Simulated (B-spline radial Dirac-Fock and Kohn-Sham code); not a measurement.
**Ionisation of each subshell: Ac⁵⁴⁺**

System: actinium as Ac⁵⁴⁺ in the configuration [Ar] 3d10 4s2 4p5; nuclear rms radius 5.6697 fm (A = 227).

Input file task.json (cfg lists n, l and occupation; rrms is the nuclear radius in fm):

```json
{"items": [{
  "Z": 89,
  "q": 54,
  "cfg": [[1, 0, 2], [2, 0, 2], [2, 1, 6], [3, 0, 2], [3, 1, 6], [3, 2, 10], [4, 0, 2], [4, 1, 5]],
  "A": 227,
  "rrms": 5.6697,
  "do": ["binding"]
}]}
```

Run with: `python xray_run.py task.json out`

Calculated with a radial finite-basis atomic code, using multi-electron Dirac-Fock with separately optimised hole states, Breit and Lamb-shift corrections added in first order. Correlation and solid-state effects are left out. Energies are counted from the vacuum level. Subshells whose hole state is unreliable or did not converge are left out.

All terms are in eV, carry their sign (relaxation lowers the binding energy) and add up to the binding energy; ⟨r⟩ is the mean radius of the orbital in the initial state.

| subshell | −ε (Koopmans) | relaxation | Breit | QED | binding energy | ⟨r⟩ (bohr) |
| --- | --- | --- | --- | --- | --- | --- |
| K | 110507.0 | -62.78 | -430.30 | -227.63 | 109786.3 | 0.014 |
| L1 | 22977.3 | -24.27 | -53.69 | -36.96 | 22862.4 | 0.059 |
| L2 | 22218.8 | -29.31 | -87.15 | -2.34 | 22100.0 | 0.048 |
| M1 | 7906.5 | -5.31 | -11.69 | -8.99 | 7880.5 | 0.152 |
| M2 | 7571.7 | -6.18 | -18.86 | -0.84 | 7545.8 | 0.143 |
| M4 | 6271.7 | -6.77 | -8.71 | 0.62 | 6256.8 | 0.138 |
| M5 | 6110.5 | -6.22 | -5.97 | 0.21 | 6098.5 | 0.143 |
| N1 | 3753.8 | -0.66 | -3.87 | -2.96 | 3746.3 | 0.305 |
| N2,3 | 3426.6 | -0.67 | -4.18 | -0.38 | 3421.4 | 0.324 |

For the deepest level, K (1s), the Breit terms make up -0.392 % of the binding energy, QED -0.207 % and orbital relaxation -0.057 %.

Spin-orbit splittings: 3d 158.3 eV.

Going to the tabulated ground configuration of the next ion removes an electron from N2,3 (4p), computed at 3421.4 eV. NIST lists 3334 ± 5 eV as the ionisation energy of this species (theoretical), -87.41 eV from the computed value. Where a p, d or f shell is open in either ion the computed value averages over both j values and all terms, while the table refers to the lowest levels; that difference holds spin-orbit splitting (largest in heavy or highly charged ions), term energies where several electrons share open shells, and correlation, and it can reach 10 % or more.
